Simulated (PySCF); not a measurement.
## How methods differ on the ionisation energy of Db⁹¹⁺

Db⁹¹⁺ [Ne] 3s2 3p2 (3P) → Db⁹²⁺ [Ne] 3s2 3p1 (2P), as a difference of total energies. Computed with PySCF 2.14 in an uncontracted even-tempered set (16 s from 37 bohr⁻², ratio 2.5; 13 p from 48 bohr⁻², ratio 2.5; 4 d from 180 bohr⁻², ratio 2.7; 4 f from 270 bohr⁻², ratio 2.7), with the spin-free X2C one-electron Hamiltonian (Gaussian nucleus). Correlated levels: outer shells: 1s2 frozen; virtual orbitals above 40 to 60 times the deepest correlated orbital energy dropped. The calculations carry no spin-orbit coupling.

| method | ionisation energy (eV) |
| --- | --- |
| UHF | 14686.3 |
| MP2 (outer shells) | 14687.2 |
| SCS-MP2 (outer shells) | 14687.0 |
| CCSD (outer shells) | 14687.2 |
| CCSD(T) (outer shells) | 14687.2 |

Spin-orbit coupling is strong in these open shells (close to jj coupling). The scalar numbers leave it out and a first-order estimate fails, so it can dominate the gap to the real levels.

Breit and QED terms and the two-electron picture change are absent.

For comparison: 16200 ± 300 eV (theoretical estimate listed by NIST; NIST Atomic Spectra Database, ionization energies).
